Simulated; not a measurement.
The gradient vanishes at this geometry of SiI3.

```xyz
4

Si     0.0001     0.0000     0.0000
I      2.5105     0.0000     0.0000
I     -1.2553     2.1740     0.0000
I     -1.2553    -2.1740     0.0000
```
Charge 0, spin multiplicity 2.

Task: A frequency calculation with PBE0-D3(BJ)/def2-TZVP with def2 ECPs, unrestricted as run follows. What does it show?

Result: First-order saddle, 604i cm⁻¹. Vibrational wavenumbers (cm⁻¹): 604i, 24, 24, 147, 357, 357. The lowest imaginary mode moves mainly Si1. Stepping along it and relaxing lowers the energy by 79.1 kJ/mol: the bonds are kept, in a shape that is pyramidal, angles summing to 332° (that point against this one: I–Si 2.44 against 2.51 Å; sorted bond angles differing by up to 9°, perhaps another electronic state), and the point group is then C3v (minimum). The finite-difference Hessian keeps the D3 coordination weights fixed. At the final point <S²> = 0.76. Spin–orbit coupling is left out, which matters for heavy atoms.
